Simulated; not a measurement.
Program: an electronic-structure code.

The input (input.yaml):

```yaml
accuracy: low
crystal:
  lattice:
    - [0.0, 5.43, 5.43]
    - [5.43, 0.0, 5.43]
    - [5.43, 5.43, 0.0]
  atoms:
    - { symbol: Si, position: [0.04607149, 0.04313735, -0.01709313] }
    - { symbol: Si, position: [0.24010233, 0.07976261, 0.10288228] }
    - { symbol: Si, position: [0.03217169, -0.01301396, 0.49680529] }
    - { symbol: Si, position: [0.1641004, 0.11814885, 0.59905732] }
    - { symbol: Si, position: [0.06844802, 0.45595445, -0.02550851] }
    - { symbol: Si, position: [0.19443137, 0.65343236, 0.12142918] }
    - { symbol: Si, position: [0.04887233, 0.51287463, 0.45993073] }
    - { symbol: Si, position: [0.17027761, 0.63289798, 0.59853131] }
    - { symbol: Si, position: [0.60923523, -0.04117849, -0.00155404] }
    - { symbol: Si, position: [0.70128897, 0.07441689, 0.14712411] }
    - { symbol: Si, position: [0.56167069, -0.05200347, 0.50975922] }
    - { symbol: Si, position: [0.66775227, 0.11683888, 0.64251291] }
    - { symbol: Si, position: [0.58596701, 0.48802109, 0.01653727] }
    - { symbol: Si, position: [0.70148883, 0.58735608, 0.17624546] }
    - { symbol: Si, position: [0.53044688, 0.48240085, 0.54633899] }
    - { symbol: Si, position: [0.70801349, 0.58245325, 0.65083958] }
    - { symbol: O, position: [0.21742114, 0.59676957, 0.92604048], spin: 1.0 }
magnetization:
  spin_polarized: true
basis:
  ecutwfc: 420.0
kpoints:
  mp_grid: { grid: [2, 2, 2] }
hamiltonian:
  xc: pbe
  pseudopotentials: { kind: paw, paw: { folder: soft_1 } }
scf:
  occupations: { method: fermi_dirac, width: 0.05 }
  lower_state_search: "off"
  max_iter: 83
md:
  timestep: 1
  n_steps: 25
  ensemble: nvt_langevin
  temperature: 1680.0
  initial_velocities: maxwell_boltzmann
  seed: 851386
  temperature_schedule: [{ n_steps: 500, end_temperature: 100.0 }]
```

Launched with:

```bash
$ dft run input.yaml --threads 1 --pin off --max-ram 3072MiB --backend cpu --events-out ev --progress --plain --runs-dir out
```

Does this input run?

The input was rejected before any iteration.

```
Error: invalid value for `md.temperature_schedule`: takes 500 steps (the sum of its n_steps), more than the run's md.n_steps: 25 — raise that, or shorten the schedule
```

Cost: the PBE dynamics run behind this (17 atoms in its input) lasted 0.05 s of wall time on one thread of Arm Neoverse V1, with a peak memory of 0.056 GiB. The host was shared with other jobs. The program was a development build.
